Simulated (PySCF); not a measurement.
The PySCF input:
```python
from pyscf import gto, scf

mol = gto.M(
    atom='''
C    -0.703286    0.486303   -0.882525
C     0.073870   -0.400290   -0.180430
C     0.638166   -0.133428    1.041582
H    -1.125091    0.233430   -1.837728
H    -0.912711    1.466713   -0.491781
H     0.253625   -1.374346   -0.619483
H     1.240627   -0.859497    1.555529
H     0.491049    0.818197    1.521698
''',
    basis='6-311g**',
    charge=0,
    spin=1,
    verbose=3,
)

mf = scf.UHF(mol)
mf.kernel()
```

### Question
Give the number of basis functions at the level PySCF with HF/6-311G**.

### Answer
84

### Question
Predict the total energy from HF/6-311G**.

### Answer
-116.498118 Ha

### Question
What is the computed nuclear repulsion energy (HF/6-311G**)?

### Answer
65.4961 Eh

The total energy belongs to the UHF state on which the SCF converged, which isn't shown to be the lowest. This state is spin-contaminated: ⟨S²⟩ is 0.948, against 0.75 for a pure doublet.
